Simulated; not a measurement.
Consider the formal exchange of groups at the Si–C bond: `C[SiH](N)CN` + `N[SiH](F)S` → `C[Si@H](N)[Si@@H](N)F` + `NCS`.

Computed with an electronic-structure code on PBE0-D4/def2-TZVP structures; ΔE is electronic, products minus reactants. CCSD(T)/CBS is the MP2 limit (def2-TZVPP, def2-QZVPP) plus CCSD(T) − MP2 in def2-TZVPP, frozen cores. Functionals use def2-TZVPP. B3LYP here is the variant with VWN-RPA as its local correlation; programs differ in this. One conformer a species, not always the lowest.

Question: Is it downhill or uphill in electronic energy at CCSD(T)/CBS, and by how much? (Best estimate.)

Answer: the program gave: Uphill: ΔE = +125.9 kJ/mol.

Question: What do these levels give: B3LYP-D4, PBE, MP2/def2-TZVPP, SCS-MP2/def2-TZVPP, HF/def2-QZVPP, MP2/def2-QZVPP? (Best estimate.)

Answer: The calculation gave: B3LYP-D4 119.6, PBE 110.2, MP2/def2-TZVPP 133.9, SCS-MP2/def2-TZVPP 129.0, HF/def2-QZVPP 129.8, MP2/def2-QZVPP 134.1 kJ/mol.

Largest T1 diagnostic among the species: 0.011.

From PBE to PBE0 (25 % exact exchange), in def2-TZVPP and without D4, ΔE moves by +7.7 kJ/mol.

Wall times of runs on species here: PBE0-D4/def2-TZVP vibrational analysis (2 runs), 53 to 95 s each. They ran on 2 threads of Arm Neoverse V2. Shared hosts; development build.
